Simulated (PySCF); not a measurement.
PySCF input for Ga(F)(Cl)2(SH2) (Cl2FGaH2S), SMILES S.[F][Ga]([Cl])[Cl] (of its parts, which are bonded in the computed structure), neutral, multiplicity 1, B3LYP-D3(BJ)/def2-SVP. Coordinates come from a B3LYP-D3(BJ)/def2-SVP optimisation. The geometry has at least one imaginary mode, so it is a saddle point at that level. The structure was generated by enumeration; whether it is a known compound was not checked.

```python
import numpy as np
from pyscf import gto, scf, dft, df
from pyscf.hessian import thermo

mol = gto.M(
    atom='''
    Ga    0.26849141   -0.27338111    0.00000002
    F    -0.19828075   -1.97316585   -0.00000002
    Cl    0.97267614    0.51815680   -1.87640563
    Cl    0.97267588    0.51815680    1.87640577
    S    -2.15819938    0.57348168   -0.00000015
    H    -2.53925070   -0.27986548    0.98125207
    H    -2.53925056   -0.27986548   -0.98125242
    ''',
    basis='def2-SVP',
    charge=0,
    spin=0,
    max_memory=1600,
    verbose=3,
)
mf = dft.RKS(mol, xc='b3lyp').density_fit(auxbasis='def2-universal-jkfit')
mf.disp = 'd3bj'
mf.grids.level = 3
mf.conv_tol = 1e-11
mf.max_cycle = 100
mf.kernel()

# [left out here: the lines that compute and print the analytic Hessian (its translational invariance restored by hand, since the grid's response is missing), thermochemistry and intensities]
```

Program output:

```
converged SCF energy = -3344.02633100986

WARN: DFTD3 does not support analytical Hessian, using finite difference


WARN: Mole.unit (angstrom) is changed to Bohr

Mode                                 0                   1                   2
Irrep
Freq [cm^-1]                      -78.8630             73.3536             83.3460
Reduced mass [au]                   1.0402             12.5689             15.2586
Force const [Dyne/A]               -0.0038              0.0398              0.0625
Char temp [K]                    -113.4663            105.5395            119.9163
Normal mode                   x     y     z       x     y     z       x     y     z
       0  Ga                -0.00  0.00 -0.01   -0.00  0.00 -0.03    0.01 -0.03 -0.00
       1   F                -0.00  0.00 -0.02   -0.00  0.00 -0.03    0.10 -0.05 -0.00
       2  Cl                 0.02  0.00  0.00    0.07 -0.03 -0.01   -0.07  0.01 -0.02
       3  Cl                -0.02 -0.00  0.00   -0.07  0.03 -0.01   -0.07  0.01  0.02
       4   S                 0.00 -0.00 -0.01   -0.00 -0.00  0.11    0.06  0.07  0.00
       5   H                 0.13  0.49  0.47    0.09 -0.13  0.03   -0.04  0.12  0.00
       6   H                -0.13 -0.49  0.47   -0.09  0.13  0.03   -0.04  0.12 -0.00
Mode                                 3                   4                   5
Irrep
Freq [cm^-1]                      123.4927            165.5264            169.8032
Reduced mass [au]                  27.6476             16.1069             19.3303
Force const [Dyne/A]                0.2484              0.2600              0.3284
Char temp [K]                     177.6786            238.1557            244.3090
Normal mode                   x     y     z       x     y     z       x     y     z
       0  Ga                 0.02  0.06  0.00   -0.04  0.02  0.00    0.00 -0.00  0.04
       1   F                 0.02  0.06 -0.00    0.15 -0.03 -0.00   -0.00  0.00 -0.19
       2  Cl                -0.03 -0.06 -0.07    0.04 -0.03  0.01   -0.02 -0.05  0.01
       3  Cl                -0.03 -0.06  0.07    0.04 -0.03 -0.01    0.02  0.05  0.01
       4   S                -0.00 -0.01  0.00   -0.07  0.04 -0.00    0.00 -0.00 -0.00
       5   H                 0.06 -0.04 -0.00   -0.10  0.05  0.00   -0.06  0.01 -0.02
       6   H                 0.06 -0.04  0.00   -0.10  0.05 -0.00    0.06 -0.01 -0.02
Mode                                 6                   7                   8
Irrep
Freq [cm^-1]                      195.5033            381.4714            445.3946
Reduced mass [au]                  19.1709             29.1050             14.0170
Force const [Dyne/A]                0.4317              2.4954              1.6383
Char temp [K]                     281.2857            548.8524            640.8236
Normal mode                   x     y     z       x     y     z       x     y     z
       0  Ga                -0.07  0.03 -0.00   -0.03 -0.03 -0.00    0.00  0.00 -0.07
       1   F                 0.02 -0.00 -0.00   -0.01 -0.05  0.00    0.00 -0.00 -0.00
       2  Cl                 0.01 -0.01  0.01    0.04  0.04 -0.09   -0.03 -0.03  0.08
       3  Cl                 0.01 -0.01 -0.01    0.04  0.04  0.09    0.03  0.03  0.08
       4   S                 0.12 -0.04  0.00   -0.00 -0.00 -0.00    0.00  0.00 -0.01
       5   H                 0.11 -0.04  0.00   -0.05  0.02  0.00    0.15 -0.05  0.00
       6   H                 0.11 -0.04 -0.00   -0.05  0.02 -0.00   -0.15  0.05  0.00
Mode                                 9                  10                  11
Irrep
Freq [cm^-1]                      480.0153            517.3001            690.9688
Reduced mass [au]                   1.1274              1.1125             21.7022
Force const [Dyne/A]                0.1530              0.1754              6.1048
Char temp [K]                     690.6351            744.2797            994.1502
Normal mode                   x     y     z       x     y     z       x     y     z
       0  Ga                -0.01 -0.01  0.00   -0.00  0.00 -0.03   -0.02 -0.05 -0.00
       1   F                 0.01 -0.03  0.00   -0.00 -0.00  0.01    0.05  0.19  0.00
       2  Cl                -0.00  0.00 -0.00    0.00 -0.01  0.01    0.00  0.00 -0.00
       3  Cl                -0.00  0.00  0.00   -0.00  0.01  0.01    0.00  0.00  0.00
       4   S                -0.03  0.04  0.00   -0.00  0.00  0.03    0.00 -0.00  0.00
       5   H                 0.60 -0.27 -0.02   -0.64  0.20 -0.04    0.03 -0.01 -0.00
       6   H                 0.60 -0.27  0.02    0.64 -0.20 -0.04    0.03 -0.01  0.00
Mode                                12                  13                  14
Irrep
Freq [cm^-1]                     1176.7923           2663.5450           2681.9289
Reduced mass [au]                   1.0383              1.0358              1.0400
Force const [Dyne/A]                0.8472              4.3296              4.4074
Char temp [K]                    1693.1421           3832.2483           3858.6985
Normal mode                   x     y     z       x     y     z       x     y     z
       0  Ga                 0.00 -0.00 -0.00    0.00  0.00 -0.00    0.00  0.00  0.00
       1   F                -0.00 -0.00 -0.00   -0.00  0.00 -0.00   -0.00  0.00 -0.00
       2  Cl                 0.00  0.00  0.00   -0.00 -0.00  0.00   -0.00  0.00 -0.00
       3  Cl                 0.00  0.00 -0.00   -0.00 -0.00 -0.00    0.00 -0.00 -0.00
       4   S                -0.01 -0.03 -0.00    0.01  0.03 -0.00    0.00  0.00  0.03
       5   H                 0.24  0.44  0.48   -0.19 -0.43  0.51    0.20  0.44 -0.50
       6   H                 0.24  0.44 -0.48   -0.19 -0.43 -0.51   -0.20 -0.44 -0.50
temperature 298.1500 [K]
pressure 101325.00 [Pa]
Rotational constants [GHz] 1.47084 1.40200 1.03928
Symmetry number 1
Zero-point energy (ZPE) 0.02244 [Eh]   58906.762 [J/mol]
                           tot       elec      trans        rot        vib
Entropy [J/mol/K]       387.572      0.000    174.425    122.993     90.153
Cv [J/mol/K]             99.933      0.000     12.472     12.472     74.989
Cp [J/mol/K]            108.247      0.000     20.786     12.472     74.989
Internal energy [J/mol]                      3718.434   3718.434  72611.898
Internal energy [Eh]   -3343.99584  -3344.02633
Enthalpy [J/mol]                             6197.391   3718.434  72611.898
Enthalpy [Eh]          -3343.99490
Gibbs free energy [J/mol]                  -45807.556 -32952.009  45732.751
Gibbs free energy [Eh] -3344.03891
static polarisability / bohr^3: [[59.22   2.626 -0.   ]
 [ 2.622 46.269  0.   ]
 [-0.    -0.    65.855]]
largest difference of analytic and finite-field dipole derivatives / e: 0.0014937401456300847
mode   freq/cm-1   IR/(km/mol)   Raman/(A^4/amu)   depolarisation
   1      -78.86        19.307             0.862            0.750
   2       73.35         0.144             0.504            0.750
   3       83.35         0.779             0.654            0.730
   4      123.49         5.296             1.966            0.739
   5      165.53        36.155             1.764            0.524
   6      169.80        18.352             1.131            0.750
   7      195.50        36.297             1.153            0.032
   8      381.47        21.674            12.075            0.085
   9      445.39        73.254             4.098            0.750
  10      480.02        19.702             5.962            0.746
  11      517.30         8.807            10.013            0.750
  12      690.97        63.130             3.316            0.094
  13     1176.79         0.375            16.592            0.707
  14     2663.55        12.877           124.834            0.094
  15     2681.93         8.160            87.277            0.750
max |gradient| / (hartree/bohr): 0.00011614358546873654
APT charges: [ 1.7001 -0.6639 -0.542  -0.542  -0.1425  0.0952  0.0952]
```

Self-consistency was reached. The end point has an imaginary mode, so it is no minimum.

Cost: about 4 core-minutes (a rough figure).
